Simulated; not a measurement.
```yaml
crystal:
  periodic: [false, false, false]
  atoms:
    - {symbol: Cu, position_ang: [-0.006377, 0.005571, -0.599363]}
    - {symbol: C, position_ang: [0.004083, -0.003573, 1.230078]}
    - {symbol: O, position_ang: [0.011953, -0.009817, 2.359177]}
    - {symbol: I, position_ang: [-0.009659, 0.007829, -2.989893]}
basis:
  gaussian: {orbitals: def2-TZVP}
magnetization: {spin_polarized: true, initial_magnetization: 2}
hamiltonian: {xc: {name: wB97}}
scf: {omitted_lower_state_checks: [starts]}
output: {forces: true}
```

```sh
$ dft run in.yaml --threads 4 --pin off --events-out ev --progress --plain --max-ram 3916MiB
```

It prints (some lines left out):

```
Functional definition: wB97
1151 factors; their error is unknown
280 factors; integrals over basis functions are off by at most 7.6e-5 eV
mean field evaluation 1: about -55823.3801 eV, gradient 4.6e1 eV
mean field evaluation 2: about -55786.8625 eV, gradient 1.6e2 eV
mean field evaluation 4: about -55829.5312 eV, gradient 7.4e0 eV
mean field evaluation 8: about -55829.6786 eV, gradient 2.2e-1 eV
mean field evaluation 16: about -55829.6432 eV, gradient 6.4e-3 eV
mean field evaluation 32: about -55829.6539 eV, gradient 3.7e-1 eV
mean field evaluation 64: about -55829.7091 eV, gradient 1.6e-10 eV
mean field -55829.70905758 eV, -2051.7039651302 hartree, gradient 1.3e-10 eV, S^2 2.007659; 1 other end points of the search recorded, 0 dependent functions left out
reference -55829.70904858 eV, -2051.7039647995 hartree; 35, 33 occupied and 122, 124 virtual orbitals, 1151 factors
Total energy: -55829.70904858 eV, -2051.7039647995 hartree
Atom 0 at    -0.006377     0.005571    -0.599363 Å, force    -0.006598     0.006682    -0.171519 eV/Å
Atom 1 at     0.004083    -0.003573     1.230078 Å, force    -0.024845     0.018228    -5.115668 eV/Å
Atom 2 at     0.011953    -0.009817     2.359177 Å, force     0.030419    -0.023632     5.226582 eV/Å
Atom 3 at    -0.009659     0.007829    -2.989893 Å, force     0.001024    -0.001279     0.060606 eV/Å
Dipole moment:    -0.005307     0.004403    -1.191500 e Å
Checks for a lower state left out: starts
```

It took 2 min on 4 threads of AMD EPYC 7B13 on a shared host, peak host memory 0.65 GiB.

In the def2 sets I takes a core potential; there is no spin–orbit coupling.
